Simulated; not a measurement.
The chromium ion Cr2+, configuration [Ar] 3d4.

Calculated with a radial shooting solver on a logarithmic mesh with Libxc functionals: non-relativistic Kohn-Sham, PBE, spin-unpolarised, spherical densities, point nucleus.

Energy parts (eV):
| part | energy |
|---|---|
| total | -28386.590 |
| kinetic | 28363.374 |
| electron-nucleus | -66993.496 |
| Hartree | 11543.010 |
| exchange-correlation | -1299.478 |

Orbitals (lengths in bohr, moments of r in powers of bohr; <r^-3> diverges for s and p1/2):
[
 {"orbital": "1s", "occ.": "2", "eigenvalue (eV)": "-5855.420", "<r^4>": "0.00007807", "<r>": "0.06419", "<r^-3>": "-", "<1/r>": "23.52"},
 {"orbital": "2s", "occ.": "2", "eigenvalue (eV)": "-679.3532", "<r^4>": "0.01872", "<r>": "0.2960", "<r^-3>": "-", "<1/r>": "4.979"},
 {"orbital": "2p", "occ.": "6", "eigenvalue (eV)": "-580.4968", "<r^4>": "0.01432", "<r>": "0.2610", "<r^-3>": "350.9", "<1/r>": "4.924"},
 {"orbital": "3s", "occ.": "2", "eigenvalue (eV)": "-93.7135", "<r^4>": "1.449", "<r>": "0.9056", "<r^-3>": "-", "<1/r>": "1.553"},
 {"orbital": "3p", "occ.": "6", "eigenvalue (eV)": "-66.1687", "<r^4>": "2.050", "<r>": "0.9590", "<r^-3>": "42.02", "<1/r>": "1.430"},
 {"orbital": "3d", "occ.": "4", "eigenvalue (eV)": "-23.0002", "<r^4>": "8.935", "<r>": "1.222", "<r^-3>": "3.460", "<1/r>": "1.088"}
]

The highest occupied level is 3d at -23.000 eV. For comparison, the ionisation energy in NIST's Atomic Spectra Database is 30.96 eV (measured). In exact Kohn-Sham theory the highest level is minus the ionisation energy, but local and semilocal functionals leave it too shallow, through self-interaction and a potential that decays too fast; potentials with the right tail come closer. The electron density at the nucleus is 9322 e/bohr^3. Summed over all electrons, <r^2> = 16.80 bohr^2, which gives a Langevin (diamagnetic) susceptibility term of -13.3 x 10^-6 cm^3/mol.

Beside tabulated values, note that spin-unpolarised runs miss the spin-polarisation part of the exchange energy of open shells.

The calculation behind this took 0.06 s of wall time on one thread (processor not recorded).
